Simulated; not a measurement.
Results at the PBE0-D4/def2-TZVP geometry: HOMO–LUMO gap (PBE/def2-TZVPP) 6.93 eV; LUMO energy (PBE0/def2-TZVPP) 0.72 eV; LUMO energy (PBE/def2-TZVPP) -0.08 eV.

Each molecule was computed in one conformer, which needn't be the lowest.

Q: Which molecule gave them?
A. `CO[SiH2][GeH3]`
B. `CC(C)(C)C[Si](C)(F)F`
C. `N[Si](N)(N)F`
D. `C=C[Si](N)(N)Cl`

A: B. The others give `CO[SiH2][GeH3]`: 5.35, -0.16, -1.01; `C=C[Si](N)(N)Cl`: 4.67, -0.41, -1.40; `N[Si](N)(N)F`: 6.02, 0.86, 0.04.

Wall times of runs on species here: PBE0-D4/def2-TZVP vibrational analysis (2 runs), 2.8 to 3.6 min each. They ran on 4 threads of Arm Neoverse N1 or Arm Neoverse V1. Shared hosts; development build.
